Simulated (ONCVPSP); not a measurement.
Transferability test, ONCV potential for Np

ONCVPSP 4.0.1 input, shortened (lines: element, Z, core and valence counts, functional; n l f; lmax; l rc ep ncon nbas qcut; lloc lpopt rc5 dvloc0; l nproj debl; icmod fcfact rcfact), LDA (Perdew-Zunger), fully relativistic:

```
  Np 93.00   12    6        3      upf
    1    0    2.00
    2    0    2.00
    2    1    6.00
    3    0    2.00
    3    1    6.00
    3    2   10.00
    4    0    2.00
    4    1    6.00
    4    2   10.00
    4    3   14.00
    5    0    2.00
    5    1    6.00
    5    2   10.00
    5    3    4.00
    6    0    2.00
    6    1    6.00
    6    2    1.00
    7    0    2.00
    3
    0    2.75    0.00    4    8    3.80
    1    3.05    0.00    4    8    3.60
    2    1.10    0.00    4    8   13.70
    3    1.55    0.00    5    9    9.40
    4    1    0.75    1.00
    0    2    2.90
    1    1    1.80
    2    2    3.00
    3    2    2.70
    3    3.00    1.35
```

Open shells are filled in proportion to 2j + 1.

Energies are relative to the spin-unpolarised reference configuration 5d10 5f4 6s2 6p6 6d1 7s2; without spin polarisation the order of configurations can differ from experiment. Not all tests gave a result: 1 of 4 tests not solved or not reliable.

| valence configuration | charge | ΔE all-electron (eV) | error AE − PS (meV) |
| --- | --- | --- | --- |
| 5d10 5f4 6s2 6p6 6d1 7s1 | +1 | 7.053 | -0.3 |
| 5d10 5f4 6s2 6p6 6d1 7s0 | +2 | 19.608 | -3.3 |
| 5d10 5f4 6s2 6p6 6d1.5 7s1.5 | 0 | 1.042 | -1.0 |

Levels in the configuration 5d10 5f4 6s2 6p6 6d1 7s1:

```json
{"level": "5d j=5/2", "all-electron (eV)": "-106.827", "pseudo (eV)": "-106.868"}
{"level": "5d j=3/2", "all-electron (eV)": "-115.611", "pseudo (eV)": "-115.653"}
{"level": "5f j=7/2", "all-electron (eV)": "-10.062", "pseudo (eV)": "-10.069"}
{"level": "5f j=5/2", "all-electron (eV)": "-11.035", "pseudo (eV)": "-11.042"}
{"level": "6s j=1/2", "all-electron (eV)": "-56.136", "pseudo (eV)": "-56.145"}
{"level": "6p j=3/2", "all-electron (eV)": "-27.970", "pseudo (eV)": "-27.963"}
{"level": "6p j=1/2", "all-electron (eV)": "-37.670", "pseudo (eV)": "-37.668"}
{"level": "6d j=5/2", "all-electron (eV)": "-7.892", "pseudo (eV)": "-7.890"}
{"level": "6d j=3/2", "all-electron (eV)": "-8.512", "pseudo (eV)": "-8.508"}
{"level": "7s j=1/2", "all-electron (eV)": "-9.729", "pseudo (eV)": "-9.730"}
```

Note: ghosts flagged at negative energy: s at -450.3 eV, p3/2 at -327.4 eV, p1/2 at -292.5 eV; GHOST(+) flagged for s at 21.7 eV. A true bound ghost makes a file unfit for plane-wave use.

Run time: the ONCVPSP run behind this took 11 s (wall time) on one thread (processor not recorded).
